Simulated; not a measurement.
The numbers below are computed, except where a source is named.
All-electron atom: a nucleus of charge 87.2 with 87 electrons in [Rn] 7s1. Code: a radial shooting solver on a logarithmic mesh with Libxc functionals. Model: Dirac Kohn-Sham, PBE, spin-unpolarised, spherical densities, finite nucleus; Fermi nuclear charge, rms radius 5.6951 fm.

Radial electron density D(r) = 4 pi r^2 rho(r):

```
   r/bohr * D(r) (the largest magnitude, 166, reaches the edge; | marks zero)
0.0006781 |  *
0.0009413 |    *
 0.001307 |       *
 0.001814 |            *
 0.002518 |                 *
 0.003468 |                        *
 0.004814 |                                *
 0.006683 |                                       *
 0.009277 |                                           *
  0.01288 |                                         *
  0.01774 |                                      *
  0.02462 |                                        *
  0.03418 |                                                 *
  0.04744 |                                                      *
  0.06586 |                                              *
   0.0907 |                                            *
   0.1259 |                                                    *
   0.1748 |                                       *
   0.2426 |                               *
   0.3341 |                                    *
   0.4638 |                     *
   0.6439 |           *
   0.8939 |        *
    1.241 |   *
    1.709 | *
    2.372 |*
    3.293 *
    4.571 *
    6.346 *
    8.739 *
    12.13 *
```

D(r) has 4 maxima, at r = 0.00973, 0.0456, 0.126, 0.318 bohr, and minima at 0.0195, 0.0804, 0.228 bohr, inside which lie 2.05, 10.97, 30.18 electrons.

Time and hardware: the run behind this took 0.18 s (wall time) on one thread (processor not recorded).
